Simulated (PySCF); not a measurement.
Two species compared at the same levels of theory.

First species: C6H13OP.
SMILES: `C=C[P@@H](=O)[C@@H](C)CC`

Second species: C4H11OPSi2.
Geometry (GFN2-xTB, Å), atoms numbered from 1 in this order:
```xyz
19
C4H11OPSi2 angstrom
C      3.1512    0.4170   -0.8101
C      2.3733   -0.3507   -0.0624
Si     0.7937   -1.1941   -0.6593
Si    -1.0372    0.0324    0.1603
C     -1.6452   -0.4232    1.9209
P     -0.9881    2.3004    0.1744
C     -2.5246   -0.3282   -1.0129
O     -2.4391   -1.0831   -1.9488
H      2.9375    0.5913   -1.8525
H      4.0373    0.9021   -0.4288
H      2.6461   -0.4908    0.9777
H      0.8269   -1.2431   -2.1233
H      0.8019   -2.5660   -0.1308
H     -1.8530   -1.4855    2.0087
H     -0.8956   -0.1699    2.6652
H     -2.5533    0.1188    2.1742
H     -0.3836    2.4145   -1.0675
H      0.2267    2.3669    0.8346
H     -3.4850    0.2005   -0.8271
```

Levels: PBE0/pcSseg-1 for dipole moment, HOMO energy, LUMO energy and HOMO–LUMO gap; GFN2-xTB for rotational constant A and rotational constant C. Geometries: GFN2-xTB. Each structure is a single optimised conformer of the isolated species, non-relativistic unless stated; the electronic structure was computed with PySCF and density fitting.

Dipoles, sizes and rotational constants follow the conformer. The torsions of the flexible species, by atom-mapped SMILES:
- `[CH2:1]=[CH:2][P@@H:3](=[O:4])[C@@H:5]([CH3:6])[CH2:7][CH3:8]`: C1–C2–P3–O4 -6°, C2–P3–C5–C6 64°, P3–C5–C7–C8 -63°
- `[CH2:1]=[CH:2][SiH2:3][Si@@:4]([CH3:5])([PH2:6])[CH:7]=[O:8]`: C1–C2–Si3–Si4 -103°, C2–Si3–Si4–C5 -86°, Si3–Si4–C7–O8 2°, H–P6–Si4–Si3 41°, H–P6–Si4–Si3 -52°

```
             property   column X   column Y
        dipole moment     2.63 D     3.66 D
          HOMO energy   -6.79 eV   -7.57 eV
          LUMO energy   -1.48 eV   -0.58 eV
        HOMO–LUMO gap    5.31 eV    6.99 eV
rotational constant A  1.243 GHz  2.918 GHz
rotational constant C  0.643 GHz  0.932 GHz
```

Which column belongs to which species?

Column X is the second species and column Y the first. The first has 21 atoms and 72 electrons, the second 19 and 86.

How does each property change from the first species to the second?

dipole moment -1.03 D; HOMO energy +0.78 eV; LUMO energy -0.90 eV; HOMO–LUMO gap -1.68 eV; rotational constant A -1.675 GHz; rotational constant C -0.289 GHz.

On the first: A dipole of 3.66 D is allowed in C1, and pure rotational transitions are dipole-allowed. In atomic units the dipole is 1.44 e·bohr (1 au = 2.5417 D).

On the second: A dipole of 2.63 D is allowed in C1, and pure rotational transitions are dipole-allowed. The dipole matches unit charges of opposite sign 0.55 Å apart (1 e·Å = 4.8032 D).

Cost: of two timed runs behind this (PBE0/pcSseg-1 NMR shielding; inputs of 19 to 21 atoms), the shorter needed 90 s of wall time and the longer 1.8 min, on one thread of Arm Neoverse N1 (where recorded). Some hosts were shared with other jobs.
